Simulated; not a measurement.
C₄H₁₀O, charge +1, doublet, geometry from GFN2-xTB (a state made from the parent by changing its charge; the spin is typed, not shown lowest). Base run: the program with HF/3-21G.

Geometry (Å):
```xyz
15

C     -0.1336    -1.4175    -0.6053
C     -0.0651    -0.0644     0.0459
C     -0.3726     1.1097    -0.9608
C      1.4017     0.3329     0.4668
O     -0.8608     0.1130     1.1313
H      0.5299    -1.4789    -1.4633
H      0.1411    -2.2076     0.0973
H     -1.1486    -1.6430    -0.9404
H     -0.3235     2.0765    -0.4670
H      0.3159     1.0801    -1.7977
H     -1.3992     0.9456    -1.2921
H      2.0596     0.3167    -0.3948
H      1.7033    -0.4128     1.2041
H      1.4256     1.3107     0.9403
H     -1.3999    -0.6552     1.3834
```
Charge +1, spin multiplicity 2.
Orbitals are unrestricted.
All else is at the program's defaults.
Base energy -230.53817 Eh.

The base run was repeated with changes; each row names its change, and settings that it needs were set with it.

| change | ΔE vs base (kcal/mol) | <S^2> |
|---|---|---|
| base | 0.000 | 0.767 |
| charge = 3; multiplicity = 2 | 920.8 | 1.531 |
| charge = 3; multiplicity = 2; reference = restricted open-shell | 943.5 | 0.750 |
| charge = 1; multiplicity = 4; reference = restricted open-shell | ? | 3.750 |
| reference = restricted open-shell | 3.49 | 0.750 |
| charge = 2; multiplicity = 3 | 391.4 | 2.019 |
| charge = 1; multiplicity = 6 | ? | ? |
| charge = 2; multiplicity = 1 | ? | 0.000 |
| charge = 2; multiplicity = 3; reference = restricted open-shell | 395.8 | 2.000 |
| charge = 1; multiplicity = 4 | 236.1 | 3.765 |
| charge = 0; multiplicity = 1 | -198.4 | 0.000 |

Q: Some entries are withheld; supply them.

A: 
- charge = 1; multiplicity = 4; reference = restricted open-shell, ΔE vs base (kcal/mol): 240.1
- charge = 1; multiplicity = 6, ΔE vs base (kcal/mol): 519.3
- charge = 1; multiplicity = 6, <S^2>: 8.771
- charge = 2; multiplicity = 1, ΔE vs base (kcal/mol): 397.1

All states are at the same geometry, so the differences are vertical. Another spin state of an ion may lie lower. Anions depend strongly on diffuse functions, and one that lies above the neutral species isn't bound at this level. A row whose <S^2> is well above S(S+1) is a mixture of spin states.
